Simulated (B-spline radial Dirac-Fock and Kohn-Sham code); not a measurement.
## Internal conversion coefficients of Ac at 1370 keV

Z = 89 (actinium), transition energy 1370 keV. These are calculated numbers from an atomic code on a B-spline grid; the model is a Dirac-Hartree-Slater potential of the neutral atom with a Latter tail (no hole, which puts coefficients of high multipoles low close above an edge), finite nucleus with surface currents. Subshells that would emit electrons below 1 keV are left out, and so is internal pair formation.

```
subshell  electron energy (keV)        E4        E5        M1        M3        M4
       K                1263.24    0.0156    0.0266    0.0110    0.0421    0.0666
      L1                1350.16   0.00305   0.00582   0.00178   0.00795    0.0138
      L2                1350.92   0.00195   0.00487  0.000188   0.00137   0.00299
      L3                1354.13  0.000175  0.000460  9.93e-06  0.000210  0.000840
      M1                1365.00  0.000746   0.00145  0.000420   0.00192   0.00338
      M2                1365.34  0.000531   0.00134  5.00e-05  0.000372  0.000816
      M3                1366.09  4.99e-05  0.000133  2.74e-06  6.08e-05  0.000247
      M4                1366.63  1.12e-06  6.12e-06  1.75e-08  8.96e-07  4.35e-06
      M5                1366.78  3.15e-07  9.64e-07  2.95e-08  1.02e-07  5.57e-07
      N1                1368.73  0.000203  0.000398  0.000113  0.000523  0.000922
      N2                1368.92  0.000144  0.000363  1.34e-05  0.000100  0.000221
      N3                1369.11  1.34e-05  3.60e-05  7.31e-07  1.65e-05  6.71e-05
      N4                1369.33  3.41e-07  1.86e-06  5.28e-09  2.72e-07  1.33e-06
      N5                1369.36  9.49e-08  2.92e-07  8.81e-09  3.08e-08  1.69e-07
      N6                1369.68  9.58e-11  4.08e-10  4.77e-12  3.80e-11  2.99e-10
      N7                1369.68  9.77e-11  2.33e-10  1.81e-11  4.09e-11  7.60e-11
   total                           0.0226    0.0417    0.0136    0.0549    0.0902
```

Problem. For a pure E5 transition, what fraction of decays emits a photon?

Solution. 1/(1 + α) = 0.960 with the total α = 0.0417; the total includes the outer subshells that are not listed, and pair formation is not counted.
